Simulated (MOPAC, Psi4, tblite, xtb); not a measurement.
Two rigid molecules brought together: CHF3 ··· H6Si2 (SMILES FC(F)F and [SiH3][SiH3]), singlet. Monomers: optimised at B3LYP-D3(BJ) (def2-TZVP), held rigid. Orientation: a higher rigid-body minimum at GFN2-xTB. Only R, the distance of the centres of mass, is varied, so the lowest point isn't the relaxed dimer.

Geometry at R = 4.16 Å (first 5 atoms: monomer A):
```
13

F      1.2036    -0.4800    -0.2497
C     -0.0028     0.0580    -0.0234
F     -0.9304    -0.7212    -0.5966
F     -0.2194     0.0746     1.2991
H     -0.0510     1.0686    -0.4295
Si     0.0993     1.2992    -3.6444
Si    -2.0690     2.0648    -3.1883
H      0.1842    -0.1656    -3.4268
H      1.0790     1.9681    -2.7540
H      0.4624     1.5909    -5.0526
H     -2.1523     3.5304    -3.4004
H     -3.0481     1.4000    -4.0825
H     -2.4341     1.7680    -1.7817
```

PM7, restricted, heats of formation (MOPAC); GFN1-xTB (xtb); GFN2-xTB (tblite); SAPT0/jun-cc-pVDZ, frozen core (Psi4).

Interaction energies in kJ/mol; the last columns give the difference from SAPT0:

```tsv
R / Å	PM7	GFN1-xTB	GFN2-xTB	SAPT0/jun-cc-pVDZ	PM7 − SAPT0/jun-cc-pVDZ	GFN1-xTB − SAPT0/jun-cc-pVDZ	GFN2-xTB − SAPT0/jun-cc-pVDZ
3.53	34.60	-4.19	3.58	19.98	14.62	-24.17	-16.40
3.74	18.19	-6.28	-3.34	9.51	8.68	-15.79	-12.84
3.95	8.59	-6.36	-5.94	4.00	4.58	-10.36	-9.94
4.16	3.21	-5.62	-6.45	1.26	1.94	-6.89	-7.71
4.34	0.65	-4.80	-6.14	0.13	0.52	-4.93	-6.26
4.54	-0.86	-3.91	-5.47	-0.43	-0.43	-3.48	-5.03
4.86	-1.68	-2.73	-4.24	-0.63	-1.05	-2.10	-3.62
5.17	-1.60	-1.89	-3.18	-0.53	-1.07	-1.36	-2.65
5.69	-1.04	-1.01	-1.88	-0.30	-0.74	-0.71	-1.59
6.37	-0.58	-0.44	-0.95	-0.12	-0.46	-0.32	-0.83
7.35	-0.25	-0.13	-0.38	-0.03	-0.23	-0.11	-0.36
8.65	-0.08	-0.02	-0.14	0.00	-0.09	-0.02	-0.14
```

PM7 is furthest from SAPT0/jun-cc-pVDZ at 3.53 (14.62 kJ/mol, above); its mean absolute difference over the points is 2.87 kJ/mol.

GFN1-xTB is furthest from SAPT0/jun-cc-pVDZ at 3.53 (-24.17 kJ/mol, below); its mean absolute difference over the points is 5.85 kJ/mol.

GFN2-xTB is furthest from SAPT0/jun-cc-pVDZ at 3.53 (-16.40 kJ/mol, below); its mean absolute difference over the points is 5.61 kJ/mol.
